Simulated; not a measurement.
Values are calculated unless marked as measured or tabulated.
Q: Spin polarisation of the 6d7 shell in neutral meitnerium. Start: [Rn] 5f14 6d(up 3.5, down 3.5) 7s2; electrons of 6d are moved from spin down to spin up, other shells keep equal spins. Code: a radial shooting solver on a logarithmic mesh with Libxc functionals. Model: scalar-relativistic Kohn-Sham, PBEsol, spin-polarised, spherical densities, finite nucleus; Fermi nuclear charge, rms radius of each element as measured or else 0.836 A^(1/3) + 0.57 fm. Estimate the energy gained and the exchange splitting at a moment of 3 Bohr magnetons.

A: At moment 3 the spin-polarisation energy is -1.158 eV and the 6d exchange splitting 1.551 eV, that is 0.517 eV per Bohr magneton; E = -I m^2/4 would give I = 0.515 eV.

Of two timed runs behind this, the shorter took 0.49 s of wall time and the longer 0.52 s, on one thread (processor not recorded).
